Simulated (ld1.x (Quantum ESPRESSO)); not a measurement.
**Building the ultrasoft potential for Cr (Z = 24) (PBE, fully relativistic).**

The input file (ld1.x (Quantum ESPRESSO) 7.5):

```
&input
   title='Cr', zed=24., rel=2, dft='PBE', iswitch=3,
   config='[Ar] 3d4.5 4s0 4p0', rel_dist='average',
   nld=5, rlderiv=2.40, eminld=-8.0, emaxld=5.0, deld=0.04
 /
 &inputp
   pseudotype=3, tm=.true., lloc=-1, rcloc=2.00,
   nlcc=.true.,
   file_pseudopw='Cr.UPF', file_wfcaegen='ae.wfc', file_wfcncgen='nc.wfc', file_beta='beta', file_chi='chi', file_wfcusgen='us.wfc'
 /
6
3S  1  0   2.00   0.00  1.45  1.55  0.0
4S  2  0   0.00   0.00  1.45  1.55  0.0
3P  2  1   6.00   0.00  1.30  1.40  0.0
4P  3  1   0.00   0.00  1.30  1.40  0.0
3D  3  2   4.50   0.00  1.60  2.20  0.0
3D  3  2   0.00  -0.65  1.60  2.20  0.0
 &test
   configts(1)='3s2 3p6 3d4.5 4s0 4p0'
 /
```

Command:

```bash
ld1.x < Cr.in > Cr.out
```

The program printed (shortened: banner, matrices, multipoles, cross overlaps and the repeated all-electron block are left out):

```
Program LD1 v.7.5
     --------------------------- All-electron run ----------------------------

     Cr
     dirac relativistic calculation

     atomic number is 24.00
     dft =PBE   lsd =0 sic =0 latt =0  beta=0.20 tr2=1.0E-14
     Exchange-correlation= PBE
                           (   1   4   3   4   0   0   0)
     mesh =1183 r(mesh) =  99.18097 a.u. xmin = -7.00 dx = 0.01250
     1 Ry =  13.60569312 eV, c = 137.03599908

     n l j   nl                  e(Ry)          e(Ha)          e(eV)
     Spin orbit split results
     1 0 0.5 1S 1( 2.00)      -433.1620      -216.5810     -5893.4690
     2 0 0.5 2S 1( 2.00)       -50.0160       -25.0080      -680.5024
     2 1 0.5 2P 1( 2.00)       -42.6180       -21.3090      -579.8468
     2 1 1.5 2P 1( 4.00)       -41.9823       -20.9911      -571.1978
     3 0 0.5 3S 1( 2.00)        -6.4344        -3.2172       -87.5448
     3 1 0.5 3P 1( 2.00)        -4.3843        -2.1921       -59.6508
     3 1 1.5 3P 1( 4.00)        -4.3093        -2.1547       -58.6310
     3 2 1.5 3D 1( 1.80)        -1.1722        -0.5861       -15.9486
     3 2 2.5 3D 1( 2.70)        -1.1658        -0.5829       -15.8613
     4 0 0.5 4S 1( 0.00)        -1.0333        -0.5166       -14.0583
     4 1 0.5 4P 1( 0.00)        -0.7003        -0.3502        -9.5282
     4 1 1.5 4P 1( 0.00)        -0.6951        -0.3476        -9.4573
     Averaged results
     1 0     1S 1( 2.00)      -433.1620      -216.5810     -5893.4690
     2 0     2S 1( 2.00)       -50.0160       -25.0080      -680.5024
     2 1     2P 1( 6.00)       -42.1942       -21.0971      -574.0808
     3 0     3S 1( 2.00)        -6.4344        -3.2172       -87.5448
     3 1     3P 1( 6.00)        -4.3343        -2.1671       -58.9709
     3 2     3D 1( 4.50)        -1.1683        -0.5842       -15.8962
     4 0     4S 1( 0.00)        -1.0333        -0.5166       -14.0583
     4 1     4P 1( 0.00)        -0.6968        -0.3484        -9.4810

     final scf error:  2.6E-16 reached in  26 iterations

     Etot =   -2100.111514 Ry,   -1050.055757 Ha,  -28573.472787 eV

     Ekin =    2124.810289 Ry,    1062.405145 Ha,   28909.516739 eV
     Encl =   -4993.354002 Ry,   -2496.677001 Ha,  -67938.042203 eV
     Eh   =     865.112494 Ry,     432.556247 Ha,   11770.455117 eV
     Exc  =     -96.680296 Ry,     -48.340148 Ha,   -1315.402440 eV

     normalization and overlap integrals

     s(1S/1S) =  1.000000  <r> =   0.0636  <r2> =    0.0054  r(max) =   0.0417
     s(2S/2S) =  1.000000  <r> =   0.2929  <r2> =    0.1015  r(max) =   0.2428
     s(2P/2P) =  1.000000  <r> =   0.2579  <r2> =    0.0820  r(max) =   0.1963
     s(2P/2P) =  1.000000  <r> =   0.2607  <r2> =    0.0837  r(max) =   0.1988
     s(3S/3S) =  1.000000  <r> =   0.9010  <r2> =    0.9376  r(max) =   0.7764
     s(3P/3P) =  1.000000  <r> =   0.9571  <r2> =    1.0813  r(max) =   0.7961
     s(3P/3P) =  1.000000  <r> =   0.9660  <r2> =    1.1014  r(max) =   0.7961
     s(3D/3D) =  1.000000  <r> =   1.3067  <r2> =    2.2522  r(max) =   0.8265
     s(3D/3D) =  1.000000  <r> =   1.3120  <r2> =    2.2710  r(max) =   0.8369
     s(4S/4S) =  1.000000  <r> =   2.8650  <r2> =    9.3312  r(max) =   2.4521
     s(4P/4P) =  1.000000  <r> =   3.4848  <r2> =   13.8534  r(max) =   2.9950
     s(4P/4P) =  1.000000  <r> =   3.5075  <r2> =   14.0307  r(max) =   2.9950

     ------------------------ End of All-electron run ------------------------

     --------------------- Generating US pseudopotential ---------------------

      Generating local potential from pseudized AE potential:
      Matching radius rcloc =   2.0000

      Local pseudo, rcloc= 2.008 Estimated cut-off energy=     5.77 Ry

      Computing core charge for nlcc:

       r > 0.45 : true rho core
       r < 0.45 : rho core = a sin(br)/r    a=  33.73  b=   5.92

      Integrated core pseudo-charge :   3.41

     Fully relativistic calculation: |psi|^2

     Wfc 3S LC norm =  0.99972024 SC norm =  0.00027974 missing  0.00000002

     Wfc 4S LC norm =  0.99996490 SC norm =  0.00003181 missing  0.00000329

     Wfc 3P LC norm =  0.99975658 SC norm =  0.00024339 missing  0.00000003

     Wfc 3P LC norm =  0.99976017 SC norm =  0.00023974 missing  0.00000010

     Wfc 4P LC norm =  0.99997558 SC norm =  0.00002391 missing  0.00000051

     Wfc 4P LC norm =  0.99997581 SC norm =  0.00001880 missing  0.00000540

     Wfc 3D LC norm =  0.99986010 SC norm =  0.00013987 missing  0.00000003

     Wfc 3D LC norm =  0.99986097 SC norm =  0.00013721 missing  0.00000182

      Wfc   3S  rcut= 1.451  Using Troullier-Martins method
      Wfc-us  3S rcutus= 1.564  Estimated cut-off energy=    22.37 Ry

      Wfc   4S  rcut= 1.451  Using Troullier-Martins method
      Wfc-us  4S rcutus= 1.564  Estimated cut-off energy=    46.15 Ry

      Wfc   3P  rcut= 1.313  Using Troullier-Martins method
      Wfc-us  3P rcutus= 1.415  Estimated cut-off energy=    41.35 Ry

      Wfc   3P  rcut= 1.313  Using Troullier-Martins method
      Wfc-us  3P rcutus= 1.415  Estimated cut-off energy=    41.29 Ry

      Wfc   4P  rcut= 1.313  Using Troullier-Martins method
      Wfc-us  4P rcutus= 1.415  Estimated cut-off energy=    74.63 Ry

      Wfc   4P  rcut= 1.313  Using Troullier-Martins method
      Wfc-us  4P rcutus= 1.415  Estimated cut-off energy=    74.07 Ry

      Wfc   3D  rcut= 1.603  Using Troullier-Martins method
      Wfc-us  3D rcutus= 2.219  Estimated cut-off energy=    23.87 Ry

      Wfc   3D  rcut= 1.603  Using Troullier-Martins method
      Wfc-us  3D rcutus= 2.219  Estimated cut-off energy=    23.87 Ry

      Wfc   3D  rcut= 1.603  Using Troullier-Martins method
      Wfc-us  3D rcutus= 2.219  Estimated cut-off energy=    38.57 Ry

      Wfc   3D  rcut= 1.603  Using Troullier-Martins method
      Wfc-us  3D rcutus= 2.219  Estimated cut-off energy=    38.32 Ry

     ------------------- End of pseudopotential generation -------------------

     Computing logarithmic derivative in   2.40660

       Warning: n=2, l=0 expected 1 nodes, found 0
       Setting wfc to zero for this iteration
       (This warning will only be printed once per wavefunction)

       Zero norm: self consistency problem; state:  6 (l=  0, j=0.5)
     Computing logarithmic derivative in   2.40660
     Computing the partial wave expansion
     R is outside the sphere for l=    0 j= 0.50
     R is outside the sphere for l=    0 j= 0.50
     R is outside the sphere for l=    1 j= 0.50
     R is outside the sphere for l=    1 j= 0.50
     R is outside the sphere for l=    1 j= 1.50
     R is outside the sphere for l=    1 j= 1.50
     R is outside the sphere for l=    2 j= 1.50
     R is outside the sphere for l=    2 j= 1.50
     R is outside the sphere for l=    2 j= 2.50
     R is outside the sphere for l=    2 j= 2.50

     ---------------------- Testing the pseudopotential ----------------------

     Cr
     dirac relativistic calculation

     atomic number is 24.00   valence charge is 14.00
     dft =PBE   lsd =0 sic =0 latt =0  beta=0.20 tr2=1.0E-14
     mesh =1183 r(mesh) =  99.18097 xmin = -7.00 dx = 0.01250

     n l  j  nl             e AE (Ry)       e PS (Ry)    De AE-PS (Ry)
     1 0 0.5 3S   1( 2.00)       -6.43442       -6.43442       -0.00000
     2 1 0.5 3P   1( 2.00)       -4.38425       -4.38425       -0.00000
     2 1 1.5 3P   1( 4.00)       -4.30930       -4.30930       -0.00000
     3 2 1.5 3D   1( 1.80)       -1.17220       -1.17220       -0.00000
     3 2 2.5 3D   1( 2.70)       -1.16578       -1.16578        0.00000
     2 0 0.5 4S   1( 0.00)       -1.03327       -1.03327        0.00000
     3 1 0.5 4P   1( 0.00)       -0.70031       -0.62606       -0.07426  !
     3 1 1.5 4P   1( 0.00)       -0.69510       -0.62313       -0.07197  !

     eps = 6.6E-17  iter =  4

     Etot =   -2100.111514 Ry,   -1050.055757 Ha,  -28573.472787 eV
     Etotps =  -182.141760 Ry,     -91.070880 Ha,   -2478.164889 eV

     Ekin =      43.543184 Ry,      21.771592 Ha,     592.435203 eV
     Encl =    -308.454145 Ry,    -154.227073 Ha,   -4196.732443 eV
     Ehrt =     133.023778 Ry,      66.511889 Ha,    1809.880698 eV
     Ecxc =     -30.996748 Ry,     -15.498374 Ha,    -421.732239 eV
     (Ecc =     -10.241826 Ry,      -5.120913 Ha,    -139.347141 eV)
     Epseu=     -19.257829 Ry,      -9.628914 Ha,    -262.016108 eV

     ---------------------- End of pseudopotential test ----------------------
```

Generation and configuration tests took about 3.2 s on one core of a shared server CPU.
